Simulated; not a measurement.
Born–Oppenheimer molecular dynamics of FGeH₄ (6 atoms, charge 0, multiplicity 2). It starts at the highest image of a converged band, a first-order saddle point between two minima.

Method: UKS PBE0/def2-TZVP.

- ensemble: NVE (velocity Verlet)
- time step: 0.5 fs
- steps asked: 200
- starting velocities drawn for: 100 K
- seed: 6395

Frames 2.5 fs apart, positions in Å, forces in eV/Å.

Velocities at 10 fs (Å/ps):

```
Ge 0.17 0.01 0.86
F -0.31 -0.11 -6.15
H -6.24 0.72 -4.85
H 2.84 -5.40 9.68
H 0.54 3.15 6.34
H -3.35 2.74 43.00
```

```xyz
6
Properties=species:S:1:pos:R:3:forces:R:3 time_fs=10 energy_less_start_eV=-0.099 T=291
Ge 0.005 0.001 -0.054 -0.47 -0.25 1.72
F -0.005 -0.001 1.876 0.20 -0.04 -2.53
H 1.435 -0.037 -0.563 0.20 0.10 0.08
H -0.831 1.216 -0.383 0.05 0.44 -0.09
H -0.800 -1.232 -0.442 0.05 -0.26 0.03
H -0.027 0.025 3.304 -0.02 0.01 0.81
6
Properties=species:S:1:pos:R:3:forces:R:3 time_fs=12.5 energy_less_start_eV=-0.268 T=619
Ge 0.005 0.001 -0.051 -0.49 -0.27 2.22
F -0.005 -0.001 1.856 0.24 -0.05 -2.98
H 1.427 -0.032 -0.573 0.28 0.09 0.09
H -0.824 1.217 -0.362 -0.03 0.52 -0.14
H -0.798 -1.233 -0.426 0.01 -0.31 -0.01
H -0.036 0.032 3.436 -0.02 0.02 0.82
6
Properties=species:S:1:pos:R:3:forces:R:3 time_fs=15 energy_less_start_eV=-0.504 T=1075
Ge 0.005 0.000 -0.046 -0.59 -0.09 2.15
F -0.005 -0.001 1.827 0.27 -0.05 -2.73
H 1.434 -0.022 -0.577 0.12 0.07 0.15
H -0.817 1.248 -0.350 0.12 0.18 -0.12
H -0.794 -1.251 -0.410 0.08 -0.12 -0.02
H -0.046 0.040 3.616 -0.01 0.01 0.57
6
Properties=species:S:1:pos:R:3:forces:R:3 time_fs=17.5 energy_less_start_eV=-0.701 T=1456
Ge 0.005 0.000 -0.040 -0.60 0.13 1.62
F -0.004 -0.002 1.790 0.27 -0.05 -2.00
H 1.448 -0.007 -0.572 -0.10 0.04 0.19
H -0.802 1.288 -0.344 0.28 -0.25 -0.09
H -0.785 -1.276 -0.395 0.16 0.12 -0.03
H -0.058 0.049 3.830 -0.01 0.01 0.30
6
Properties=species:S:1:pos:R:3:forces:R:3 time_fs=20 energy_less_start_eV=-0.824 T=1693
Ge 0.004 -0.001 -0.032 -0.45 0.23 0.77
F -0.002 -0.003 1.746 0.25 -0.04 -0.89
H 1.457 0.009 -0.556 -0.18 -0.01 0.18
H -0.772 1.316 -0.344 0.24 -0.41 -0.10
H -0.767 -1.294 -0.383 0.14 0.23 -0.08
H -0.069 0.059 4.063 0.00 0.00 0.13
6
Properties=species:S:1:pos:R:3:forces:R:3 time_fs=22.5 energy_less_start_eV=-0.864 T=1770
Ge 0.002 -0.001 -0.024 -0.17 0.20 -0.42
F 0.001 -0.004 1.700 0.21 -0.04 0.62
H 1.456 0.025 -0.529 -0.07 -0.06 0.09
H -0.729 1.320 -0.350 0.01 -0.24 -0.17
H -0.742 -1.299 -0.375 0.02 0.14 -0.17
H -0.081 0.068 4.303 0.00 0.00 0.05
6
Properties=species:S:1:pos:R:3:forces:R:3 time_fs=25 energy_less_start_eV=-0.792 T=1632
Ge 0.000 -0.001 -0.015 0.13 0.06 -1.98
F 0.004 -0.005 1.655 0.15 -0.03 2.51
H 1.451 0.037 -0.498 0.13 -0.10 -0.03
H -0.684 1.311 -0.367 -0.27 0.10 -0.26
H -0.715 -1.297 -0.378 -0.14 -0.04 -0.25
H -0.093 0.078 4.548 0.00 0.00 0.02
6
Properties=species:S:1:pos:R:3:forces:R:3 time_fs=27.5 energy_less_start_eV=-0.648 T=1354
Ge -0.001 0.000 -0.009 0.32 0.01 -3.81
F 0.008 -0.006 1.619 0.07 -0.02 4.44
H 1.454 0.044 -0.468 0.22 -0.12 -0.11
H -0.656 1.307 -0.398 -0.40 0.23 -0.26
H -0.696 -1.297 -0.395 -0.21 -0.10 -0.27
H -0.104 0.088 4.793 0.00 0.00 0.00
6
Properties=species:S:1:pos:R:3:forces:R:3 time_fs=30 energy_less_start_eV=-0.532 T=1130
Ge -0.003 0.000 -0.006 0.37 0.12 -5.37
F 0.013 -0.008 1.596 -0.02 -0.01 5.76
H 1.468 0.044 -0.444 0.08 -0.12 -0.11
H -0.650 1.314 -0.445 -0.29 -0.02 -0.11
H -0.688 -1.302 -0.428 -0.15 0.03 -0.17
H -0.116 0.098 5.038 0.00 0.00 0.00
6
Properties=species:S:1:pos:R:3:forces:R:3 time_fs=32.5 energy_less_start_eV=-0.515 T=1096
Ge -0.004 0.000 -0.007 0.38 0.22 -5.89
F 0.017 -0.009 1.592 -0.11 0.00 5.87
H 1.488 0.037 -0.427 -0.15 -0.10 -0.07
H -0.661 1.321 -0.498 -0.09 -0.34 0.11
H -0.689 -1.304 -0.470 -0.04 0.21 -0.02
H -0.128 0.108 5.284 0.00 0.00 0.00
6
Properties=species:S:1:pos:R:3:forces:R:3 time_fs=35 energy_less_start_eV=-0.613 T=1285
Ge -0.004 0.001 -0.013 0.41 0.21 -5.04
F 0.020 -0.010 1.605 -0.19 0.01 4.71
H 1.498 0.024 -0.413 -0.26 -0.06 -0.05
H -0.678 1.308 -0.544 0.03 -0.41 0.26
H -0.693 -1.295 -0.514 0.01 0.25 0.12
H -0.140 0.117 5.529 0.00 0.00 0.00
6
Properties=species:S:1:pos:R:3:forces:R:3 time_fs=37.5 energy_less_start_eV=-0.760 T=1569
Ge -0.005 0.001 -0.023 0.44 0.05 -3.24
F 0.024 -0.011 1.634 -0.25 0.03 2.85
H 1.495 0.007 -0.403 -0.16 -0.01 -0.07
H -0.695 1.272 -0.576 0.00 -0.14 0.28
H -0.697 -1.272 -0.551 -0.02 0.08 0.18
H -0.152 0.127 5.775 0.00 0.00 0.00
```

Of the whole run (100 fs, mean temperature of the second half 1410 K): The conserved energy stayed within 0.058 meV per atom of its start (net change -0.00033 meV per atom), so the integration is sound. The kinetic energy rose, since the run started high on the potential surface and went downhill. It ends in pieces (FGeH3 + H), so much of that is their flight and rotation, not heat. A run of 0.1 ps of so small a system gives no equilibrium averages.

The run took 3.1 min on 4 threads of Arm Neoverse V2, on a shared host, peak memory 0.21 GiB.
